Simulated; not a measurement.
Fl, 114 electrons, occupied as [Rn] 5f14 6d10 7s1.5 7p2.5 (fractional occupations, a model configuration). Calculated with a radial shooting solver on a logarithmic mesh with Libxc functionals: Dirac Kohn-Sham, BLYP, spin-unpolarised, spherical densities, point nucleus; open shells fill j = l - 1/2 first.

X-ray form factor f0, the Fourier transform of the density (f0(0) = 114):

sin(theta)/lambda (1/angstrom)  f0 (electrons)
0.05                                   112.427
0.1                                    108.440
0.15                                   103.259
0.2                                     97.723
0.25                                    92.290
0.3                                     87.170
0.4                                     78.075
0.5                                     70.393
0.6                                     63.858
0.8                                     53.436
1                                       45.705
1.25                                    38.706
1.5                                     33.555
2                                       25.780

The run behind this took 0.21 s (wall time) on one thread (processor not recorded).
